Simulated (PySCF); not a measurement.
A calculated (wB97X-V, PySCF 2.14, cc-pVDZ-X2C, scalar relativity by spin-free X2C-1e) atom or ion has these occupied shells.

| shell | electrons | orbital energy (eV) | rms radius, mean of both spins (bohr) |
| --- | --- | --- | --- |
| 1s β | 1 | -141863.3 | 0.0134 |
| 1s α | 1 | -141863.2 | 0.0134 |
| 2s α | 1 | -27452.0 | 0.0543 |
| 2s β | 1 | -27452.0 | 0.0543 |
| 2p α | 3 | -22340.3 | 0.0524 |
| 2p β | 3 | -22340.3 | 0.0524 |
| 3s α | 1 | -7148.0 | 0.139 |
| 3s β | 1 | -7147.5 | 0.139 |
| 3p α | 3 | -5746.5 | 0.146 |
| 3p β | 3 | -5746.0 | 0.146 |
| 3d α | 5 | -4574.9 | 0.135 |
| 3d β | 5 | -4574.4 | 0.135 |
| 4s α | 1 | -1932.8 | 0.297 |
| 4s β | 1 | -1932.5 | 0.297 |
| 4p α | 3 | -1472.2 | 0.323 |
| 4p β | 3 | -1471.9 | 0.323 |
| 4d α | 5 | -1030.1 | 0.337 |
| 4d β | 5 | -1029.8 | 0.337 |
| 4f α | 7 | -598.24 | 0.328 |
| 4f β | 7 | -597.68 | 0.328 |
| 5s α | 1 | -466.51 | 0.601 |
| 5s β | 1 | -464.97 | 0.601 |
| 5p α | 3 | -317.52 | 0.679 |
| 5p β | 3 | -315.53 | 0.679 |
| 5d α | 5 | -166.58 | 0.793 |
| 5d β | 5 | -164.00 | 0.793 |
| 6s α | 1 | -86.652 | 1.32 |
| 6s β | 1 | -85.040 | 1.32 |
| 6p α | 3 | -49.900 | 1.65 |
| 6p β | 3 | -48.876 | 1.65 |
| 5f α | 7 | -31.732 | 1.17 |
| 5f β | 4 | -30.185 | 1.17 |
| 7s β | 1 | -20.047 | 3.52 |

Q: Name the element and its charge.

A: Fm²⁺ (fermium, charge +2), in [Rn] 5f11 7s1, 7s spin antiparallel (an excited configuration).
